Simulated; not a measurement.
Values are calculated unless marked as measured or tabulated.
W4+, 70 electrons, occupied as [Xe] 4f14 5d2. Level of theory: Dirac Kohn-Sham, BLYP, spin-unpolarised, spherical densities, point nucleus; open shells fill j = l - 1/2 first (a radial shooting solver on a logarithmic mesh with Libxc functionals).

Unscreened Slater integrals over Kohn-Sham orbitals (hartree). Large and small components are both included. Empty in this configuration: 5d5/2.

F0(5d3/2,5d3/2): 0.54560
F2(5d3/2,5d3/2): 0.28782
F0(5d3/2,4f7/2): 0.69570
F2(5d3/2,4f7/2): 0.17170
G3(5d3/2,4f7/2): 0.059672
G5(5d3/2,4f7/2): 0.046472
F0(5d3/2,4f5/2): 0.69683
F2(5d3/2,4f5/2): 0.16925
G1(5d3/2,4f5/2): 0.066113
G3(5d3/2,4f5/2): 0.057925
F0(5d3/2,5p3/2): 0.61247
F2(5d3/2,5p3/2): 0.30935
G1(5d3/2,5p3/2): 0.37744
G3(5d3/2,5p3/2): 0.23390
F0(5d3/2,5d5/2): 0.53915
F2(5d3/2,5d5/2): 0.28441
G2(5d3/2,5d5/2): 0.28416
G4(5d3/2,5d5/2): 0.18914
F0(4f7/2,4f7/2): 1.5135
F2(4f7/2,4f7/2): 0.73069
F4(4f7/2,4f7/2): 0.46075
F6(4f7/2,4f7/2): 0.33214
F0(4f7/2,4f5/2): 1.5247
F2(4f7/2,4f5/2): 0.73627
F4(4f7/2,4f5/2): 0.46432
G2(4f7/2,4f5/2): 0.73344
G4(4f7/2,4f5/2): 0.46261
G6(4f7/2,4f5/2): 0.33352
F0(4f7/2,5p3/2): 0.87856
F2(4f7/2,5p3/2): 0.27899
G2(4f7/2,5p3/2): 0.12133
G4(4f7/2,5p3/2): 0.098386
F0(4f7/2,5d5/2): 0.68093
F2(4f7/2,5d5/2): 0.16385
F4(4f7/2,5d5/2): 0.077974
G1(4f7/2,5d5/2): 0.063470
G3(4f7/2,5d5/2): 0.055774
G5(4f7/2,5d5/2): 0.043581
F0(4f5/2,4f5/2): 1.5362
F2(4f5/2,4f5/2): 0.74211
F4(4f5/2,4f5/2): 0.46807
F0(4f5/2,5p3/2): 0.88069
F2(4f5/2,5p3/2): 0.27596
G2(4f5/2,5p3/2): 0.11755
G4(4f5/2,5p3/2): 0.095788
F0(4f5/2,5d5/2): 0.68200
F2(4f5/2,5d5/2): 0.16149
F4(4f5/2,5d5/2): 0.076344
G1(4f5/2,5d5/2): 0.060916
G3(4f5/2,5d5/2): 0.054011
G5(4f5/2,5d5/2): 0.042307
F0(5p3/2,5p3/2): 0.71842
F2(5p3/2,5p3/2): 0.38848
F0(5p3/2,5d5/2): 0.60277
F2(5p3/2,5d5/2): 0.30112
G1(5p3/2,5d5/2): 0.36219
G3(5p3/2,5d5/2): 0.22454
F0(5d5/2,5d5/2): 0.53298
F2(5d5/2,5d5/2): 0.28143
F4(5d5/2,5d5/2): 0.18733

The run behind this took 0.2 s on one thread (processor not recorded).
